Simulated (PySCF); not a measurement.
## How exact exchange moves a shielding

Molecule: `C=CCBBr`, C3H6BBr.

Numbering as in the mapped SMILES `[CH2:1]=[CH:2][CH2:3][BH:4][Br:5]`; H(Xn) means a hydrogen on atom n. Ha(C1) is cis to C3; Hb(C1) is trans to C3.

GIAO shieldings (ppm, equivalent atoms averaged) in PySCF 2.14 on the PBE0-D3(BJ)/def2-SVP geometry, basis pcSseg-2, gas phase, non-relativistic:

| functional | exact exchange (%) | σ(C1) | σ(C3) | σ(B4) | σ(Br5) |
| --- | --- | --- | --- | --- | --- |
| BLYP | 0 | 54.3 | 127.7 | 5.0 | 1942.5 |
| BP86 | 0 | 57.2 | 132.0 | 9.2 | 1956.3 |
| PBE | 0 | 57.2 | 131.5 | 7.5 | 1949.8 |
| B3LYP | 20 | 56.2 | 134.9 | 10.5 | 2035.1 |
| mPW1PW91 | 25 | 59.1 | 140.0 | 14.9 | 2071.1 |
| BHandHLYP | 50 | 60.0 | 143.9 | 19.3 | 2158.0 |
| HF | 100 | 69.1 | 157.3 | 36.7 | 2336.0 |

(1) Fit each shielding as a line in the percentage of exact exchange.

(2) What does the line predict for PBE0 (25 %), and what does the run give?

## Answers

(1) σ(C1) = 55.6 + 0.12 x (rms 1.5 ppm); σ(C3) = 130.7 + 0.27 x (rms 1.7 ppm); σ(B4) = 6.7 + 0.29 x (rms 1.7 ppm); σ(Br5) = 1955.8 + 3.89 x (rms 9.8 ppm). The functionals also differ in their semilocal parts, which the line can't hold; Hartree–Fock has no correlation at all.

(2) σ(C1): 58.6 predicted, 59.8 computed; σ(C3): 137.4 predicted, 140.2 computed; σ(B4): 13.9 predicted, 14.5 computed; σ(Br5): 2053.1 predicted, 2068.4 computed ppm.

Cost: 8 timed runs behind this (inputs of 11 atoms) needed 20 to 65 s of wall time each (median 39 s), on one thread of Arm Neoverse V1 or Arm Neoverse V2. Among them: HF/pcSseg-2 NMR shielding, 20 s; BP86/pcSseg-2 NMR shielding, 38 s; mPW1PW91/pcSseg-2 NMR shielding, 49 s; BHandHLYP/pcSseg-2 NMR shielding, 65 s. The times give a sense of scale, and aren't a controlled comparison. The hosts were shared, so the times are rough.
